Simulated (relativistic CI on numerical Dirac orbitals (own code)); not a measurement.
Method of calculation: Dirac-Coulomb-Breit CI, orbitals from a KLI potential per configuration, a model potential for QED, valence Slater integrals scaled by 0.85, P86 correlation energy added to each configuration (own radial code, finite nucleus).

Configuration list (outside the closed core [Xe] 4f14 5d10 6s2): 5f¹⁴6p⁶6d², 5f¹⁴6p⁶6d7s, 5f¹⁴6p⁶7s², 5f¹⁴6p⁶6d7p, 5f¹⁴6p⁶7s7p, 5f¹⁴6p⁶6d6f, 5f¹⁴6p⁶6d8s, 5f¹⁴6p⁶6d7d, 5f¹⁴6p⁶7s8s, 5f¹⁴6p⁶6f², 5f¹⁴6p⁶6d8p, 5f¹⁴6p⁶7p², 5f¹⁴6p⁶6f7s, 5f¹⁴6p⁶6d9s, 5f¹⁴6p⁶6d8d, 5f¹⁴6p⁶6d7f, 5f¹⁴6p⁶6d9p, 5f¹⁴6p⁶5g², 5f¹³6p⁶6d³, 5f¹⁴6p⁶6d5g, 5f¹³6p⁶6d²7s, 5f¹⁴6p⁵6d³, 5f¹⁴6p⁶5g7s, 5f¹⁴6p⁶7p8s, 5f¹⁴6p⁶6f7p, 5f¹³6p⁶6d²5g, 5f¹³6p⁶6d²7p, 5f¹⁴6p⁵6d²6f, 5f¹⁴6p⁶5g6f. Double excitations out of closed p, d and f shells are left out; levels of such configurations are missing from the list, as are those of other unlisted configurations, and high levels can miss mixing partners. These lack a partner that the ground configuration has and come out too high: 5f¹³6p⁶6d²7s, 5f¹³6p⁶6d²5g, 5f¹³6p⁶6d²7p, 5f¹⁴6p⁵6d²6f.

For a near-neutral ion this model can misplace configurations by up to about 10,000 cm⁻¹ (more where the count of f electrons changes) and terms by 10 to 25 % of their spread. Rates follow the energies as ν³ (E1, M1) or ν⁵ (E2), so they and the lifetimes can be off by large factors. The fine structure of a lone outer electron comes out too small, for d and f at times inverted, and misplaced configurations move strength between like terms.

Outline of the computed level scheme of Db IV. Lowest level of each configuration: 5f¹⁴6p⁶6d² ³F2 at 0.0000 eV; 5f¹⁴6p⁶6d7s ³D1 at 0.7678 eV; 5f¹⁴6p⁶7s² ¹S0 at 2.1673 eV; 5f¹⁴6p⁶6d7p ³F°2 at 7.1360 eV; 5f¹⁴6p⁶7s7p ³P°0 at 7.7730 eV; 5f¹⁴6p⁶7p² ³P0 at 16.3391 eV; 5f¹⁴6p⁶6d8s ³D1 at 17.2501 eV; 5f¹⁴6p⁶6d7d ³G3 at 17.8291 eV; 5f¹⁴6p⁶7s8s ³S1 at 18.7095 eV.

Some strong electric-dipole decays among the lowest 45 levels: 5f¹⁴6p⁶7p² ³P0 → 5f¹⁴6p⁶7s7p ³P°1 (3.3e+09 s⁻¹); 5f¹⁴6p⁶6d7p ³P°0 → 5f¹⁴6p⁶6d7s ³D1 (2.9e+09 s⁻¹); 5f¹⁴6p⁶7s7p ¹P°1 → 5f¹⁴6p⁶6d7s ¹D2 (2.7e+09 s⁻¹); 5f¹⁴6p⁶6d7d ³G3 → 5f¹⁴6p⁶6d7p ³F°2 (2.6e+09 s⁻¹); 5f¹⁴6p⁶6d7p ³P°1 → 5f¹⁴6p⁶6d7s ³D1 (2.0e+09 s⁻¹); 5f¹⁴6p⁶6d7p ³F°4 → 5f¹⁴6p⁶6d7s ³D3 (2.0e+09 s⁻¹); 5f¹⁴6p⁶6d7d ³F3 → 5f¹⁴6p⁶6d7p ³D°2 (1.6e+09 s⁻¹); 5f¹⁴6p⁶6d7d ³G4 → 5f¹⁴6p⁶6d7p ³F°3 (1.6e+09 s⁻¹).

Rates of lines that live on the mixing of spin multiplicities can be off by large factors.

LS names give the leading component of a level, which can be under half, so a name can repeat, a term be missing and a line seem to break the LS rules.

The calculation behind this took 10 s of wall time on one thread of Intel Xeon Platinum 8375C (Ice Lake). The host was shared with other jobs.
